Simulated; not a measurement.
A set of 12 reactions (germylene loss), with CCSD(T)/CBS values in kJ/mol:

| reaction | ΔE |
| --- | --- |
| `[OH][GeH]([F])[GeH3]` → `[OH][GeH2][F]` + `[GeH2]` | 198.1 |
| `O[SiH]([GeH3])[CH2][GaH2]` → `O[SiH2][CH2][GaH2]` + `[GeH2]` | 183.6 |
| `C=C[SiH2][S][GeH3]` → `C=C[SiH2]S` + `[GeH2]` | 222.2 |
| `OB(O)[O][GeH3]` → `OB(O)O` + `[GeH2]` | 197.2 |
| `C=[N][GeH3]` → `C=N` + `[GeH2]` | 166.7 |
| `C[SiH](C)[GeH3]` → `C[SiH2]C` + `[GeH2]` | 186.8 |
| `CN[BH][GeH3]` → `BNC` + `[GeH2]` | 166.4 |
| `O[SiH](F)[NH][GeH3]` → `N[SiH](O)F` + `[GeH2]` | 178.0 |
| `C#C[SiH2][GeH3]` → `C#C[SiH3]` + `[GeH2]` | 187.3 |
| `[GeH3][Te][GeH3]` → `[GeH3][TeH]` + `[GeH2]` | 241.4 |
| `[F][Ga]([Cl])[GeH3]` → `[F][GaH][Cl]` + `[GeH2]` | 218.8 |
| `CB[S][GeH3]` → `CBS` + `[GeH2]` | 211.1 |

Program: an electronic-structure code. Geometries: PBE0-D4/def2-TZVP. ΔE: electronic, gas phase. CBS: MP2 limit from def2 TZ/QZ plus the TZ coupled-cluster correction, frozen cores. This one scheme is used for every species. DFT in def2-TZVPP. def2 core potentials past Kr. For Ga, Ge, Te outer-core shells are correlated without core-valence functions, which leaves a few kJ/mol of doubt a bond. Scalar relativity is left out up to krypton. One conformer a species, not always the lowest. Close contacts that the SMILES don't draw, and that count in the energies: Ga···O 2.24 Å in `O[SiH]([GeH3])[CH2][GaH2]`; Ga···O 2.24 Å in `O[SiH2][CH2][GaH2]`.

Problem. Give the mean, mean absolute and largest difference (level minus CCSD(T)/CBS, kJ/mol) for: PBE-D4, PBE0-D4, ωB97M-V, B2PLYP, PBE, r2SCAN, HF/def2-TZVPP, MP2/def2-TZVPP, SCS-MP2/def2-TZVPP, CCSD/def2-TZVPP, CCSD(T)/def2-TZVPP, HF/def2-QZVPP, SCS-MP2/def2-QZVPP, CCSD/CBS(def2). (An estimate is asked.)

Solution. The calculation gave: 
```csv
level,mean,mean absolute,largest
PBE-D4,-0.3,5.0,-10.2
PBE0-D4,7.9,7.9,13.3
ωB97M-V,-10.6,10.6,-13.2
B2PLYP,-11.0,11.0,-15.1
PBE,-8.9,8.9,-18.3
r2SCAN,11.1,11.1,14.6
HF/def2-TZVPP,-32.6,32.6,-43.9
MP2/def2-TZVPP,19.4,19.4,23.9
SCS-MP2/def2-TZVPP,3.3,4.7,12.9
CCSD/def2-TZVPP,-3.0,3.7,-7.5
CCSD(T)/def2-TZVPP,2.9,3.2,7.5
HF/def2-QZVPP,-33.8,33.8,-45.6
SCS-MP2/def2-QZVPP,1.8,4.5,9.7
CCSD/CBS(def2),-5.9,5.9,-7.3
```

The largest T1 diagnostic in the set is 0.013, for `[F][GaH][Cl]` (customary mark 0.02).

CCSD(T)/CBS is a level of theory with its own doubt, and the functionals carry their triple-zeta basis error, so these figures describe this set and don't rank the functionals.

Wall times of runs on species here (3 to 14 atoms): PBE-D4/def2-TZVPP single point (25 runs), 0.6 to 7.5 s each on 2 to 4 threads, plus one NVIDIA H100 GPU for 3 of the runs; wB97M-V/def2-TZVPP single point (25 runs), 2 to 24 s each on 2 to 4 threads, plus one NVIDIA H100 GPU for 3 of the runs; MP2/def2-QZVPP single point (20 runs), 4.2 to 34 s each on 2 to 4 threads, plus one NVIDIA H100 GPU for 5 of the runs; PBE0-D4/def2-TZVP vibrational analysis (21 runs), 3 s to 3.6 min each on 2 to 4 threads, plus one NVIDIA H100 GPU for 4 of the runs. They ran on various AMD EPYC, Arm Neoverse and Intel Xeon processors (where recorded). Some hosts and some GPUs were shared with other jobs. The program was a development build.
